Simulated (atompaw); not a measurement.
selenium: PAW (atompaw) pseudisation with PBEsol, scalar-relativistic reference atom.

atompaw 4.2.0.5 was run on this input:

```
Se 34
GGA-PBESOL scalarrelativistic loggrid 1500 logderivrange -8 5 326
4 4 3 0 0 0
4 1 2
0 0 0
c
c
c
v
c
c
v
v
2
1.60 1.40 1.20 1.40
y
-2.05
n
y
-1
n
y
-4.4
n
custom polynom2 7 10 vanderbiltortho sinc
3 0 troulliermartins
1.60
1.60
1.60
1.60
1.05
1.05
PWSCFOUT
UPFDX 0.0125d0 UPFXMIN -7.d0 UPFZMESH 34.d0
END
```

Command:

```bash
atompaw < Se.input > Se.log
```

The program printed (summary file):

```
[... start of the log left out ...]
   Valence                  :     -395.93739629174706

 PAW parameters:
       lmax =            2
         rc =    1.6057119502529009
        irc =         1038
   rc_shape =    1.4024099349523185
    rc_vloc =    1.2042912678056923
    rc_core =    1.4024099349523185
   Vloc: Norm-conserving Troullier-Martins with l= 3;e=   0.0000E+00
   Projector type: improved polynomial pseudization + Vanderbilt ortho.
   Sinc^2 compensation charge shape zeroed at   1.4024E+00

 Number of basis functions     6
 No.   n  nodes  l      Energy         Cp coeff         Occ
  1    4    3    0   -0.2768637E+01  0.4112973E+03  0.2000000E+01
  2  999    4    0   -0.2050000E+01  0.1901045E+03  0.0000000E+00
  3    4    2    1   -0.1873563E+01  0.7310126E+03  0.2000000E+01
  4  999    3    1   -0.1000000E+01  0.2910360E+03  0.0000000E+00
  5    3    0    2   -0.5572818E+01  0.2204809E+03  0.1000000E+02
  6  999    1    2   -0.4400000E+01  0.3166984E+03  0.0000000E+00

 Eigenvalues of overlap operator (in the basis of projectors):
    1       -3.14829063E-02
    2        5.38110868E-01
    3        8.42118120E+00
    4        4.48686445E+03
    5        5.23370042E+03
    6        2.09342455E+10

The overlap operator has at least one negative eigenvalue!
It might be not positive definite...
Program is stopping.
This probably means that your projectors are too similar
or that your PAW basis is incomplete.
Advice: try to change your input parameters (f.i. : reference energies).
```

The run stopped because the overlap operator built from these waves and projectors is not positive definite.

The run took about 1.6 s on one core of a shared server CPU.
